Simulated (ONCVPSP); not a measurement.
**Hardness and transferability of assorted potentials**

Generated with ld1.x 7.5 (TM, RRKJ, ultrasoft, PAW), atompaw 4.2 or ONCVPSP 4.0.1. The cutoff is in Ry: for ld1.x and atompaw files where the sum of valence levels is converged to 10 mRy in a Bessel basis, for ONCV files where the hardest occupied wave has 1 mHa per electron of residual kinetic energy. The error is the largest all-electron minus pseudo excitation energy over each file’s own test configurations (ionisations up to +4, promotions, holes and added fractions of an electron), all of which were solved. The labels leave out finer settings (local radius, basis sizes, second energies), which also bear on the numbers. Spin-polarised tests are not counted. The rows are a selection from randomly drawn settings: files with unsolved tests, undetermined cutoffs or missed reference levels are left out.

A true bound ghost makes a file unfit for plane-wave use even where its test errors are small: the radial tests pick states by their node count and pass the ghost by.

| element | potential | cutoff (Ry) | largest error (meV) | bound ghosts |
| --- | --- | --- | --- | --- |
| Ar | ONCV, PBE, scalar-relativistic, rc 1.25/1.20/1.05 (spd), local smoothed, core correction yes, reference 3s2 3p6, qcut 5.9/6/8.7, projectors 3/2/2 | 40 | +109 | s |
| As | ONCV, PBE, scalar-relativistic, rc 1.15/1.25/1.10/1.20 (spdf), local smoothed, core correction yes, reference 3s2 3p6 3d10 4s2 4p3, qcut 13.5/12.9/15.4/8.8, projectors 3/2/2/2 | 184 | -6.3 | none |
| Pd | ONCV, PW91, scalar-relativistic, rc 1.35/1.65/1.40 (spd), local smoothed, core correction yes, reference 4s2 4p6 4d9, qcut 9.2/8/7.9, projectors 1/2/2 | 64 | +1.8 | none |
| Sn | ONCV, PBE, scalar-relativistic, rc 1.60/1.70/1.50 (spd), local smoothed, core correction yes, reference 4s2 4p6 4d10 5s2 5p2, qcut 7.9/6.4/8.7, projectors 2/2/2 | 66 | -16 | none |
| Hg | ONCV, LDA (Perdew-Zunger), scalar-relativistic, rc 1.75/1.20/1.80/0.95 (spdf), local f, core correction yes, reference 4f14 5s2 5p6 5d10 6s2, qcut 7.8/5.9/7/20.1, projectors 2/2/2/0 | 334 | -29 | s, p, d |
| Hg | ONCV, LDA (Perdew-Zunger), scalar-relativistic, rc 1.35/1.20/1.60/1.60 (spdf), local smoothed, core correction yes, reference 5s2 5p6 5d10 6s2, qcut 9.2/7.5/9.6/7.2, projectors 3/1/2/2 | 168 | -155 | none |
| Np | ONCV, PBE, scalar-relativistic, rc 2.70/2.30/4.00/1.65 (spdf), local smoothed, core correction yes, reference 5f4 6s2 6p6 6d1 7s1, qcut 4.9/5.7/3.7/10.8, projectors 2/2/1/2 | 86 | -94 | s |

(1) Fill in the row for Hf: ONCV, LDA (Perdew-Zunger), fully relativistic, rc 1.55/2.15/2.75 (spd), local smoothed, core correction yes, reference 5s2 5p6 5d2 6s1.75, qcut 8.4/6.8/5.2, projectors 2/1/2.

## Answers

(1) cutoff 49 Ry, largest error +187 meV, bound ghosts: none.

Time and hardware: 8 timed runs behind this took 4.2 to 6.7 s of wall time each (median 5.3 s), on one thread (processor not recorded).
